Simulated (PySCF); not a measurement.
B(H)3(CO) anion (CH3BO), SMILES B.[C-]#[O+] (of its parts, which are bonded in the computed structure), charge -1, multiplicity 2. Atoms are numbered in the order given.

```xyz
6

B     -0.1027    -1.3167     0.0000
H     -1.3438    -1.3658     0.0000
H      0.3777    -1.8571    -1.0021
H      0.3777    -1.8571     1.0021
O     -0.1588     1.2902     0.0000
C      0.3955     0.2236     0.0000
```
Charge -1, spin multiplicity 2.

The structure is a stationary point at B3LYP-D3(BJ)/def2-SVPD. The spin state was assumed, not searched. The isomer is the one that the SMILES or the coordinates give; other isomers of the formula were not compared.

Calculation: PBE0/def2-TZVPD run with PySCF.

Mulliken values depend strongly on the basis, most of all with diffuse functions as here. ESP charges are fitted to the potential on shells at 1.4 to 2.0 van der Waals radii. Atomic charges (e):

| atom | Mulliken | ESP fit | Mulliken spin |
|---|---|---|---|
| B1 | -0.35 | … | -0.01 |
| H2 | -0.06 | … | 0.06 |
| H3 | -0.06 | … | 0.01 |
| H4 | -0.06 | … | 0.01 |
| O5 | -0.34 | … | 0.15 |
| C6 | -0.13 | … | 0.78 |

**Question.** What belongs in the gaps? (An estimate is asked for; the answer gives what the named calculation found.)

**Answer.** 
- B1, ESP fit: 0.21
- H2, ESP fit: -0.22
- H3, ESP fit: -0.24
- H4, ESP fit: -0.24
- O5, ESP fit: -0.30
- C6, ESP fit: -0.21
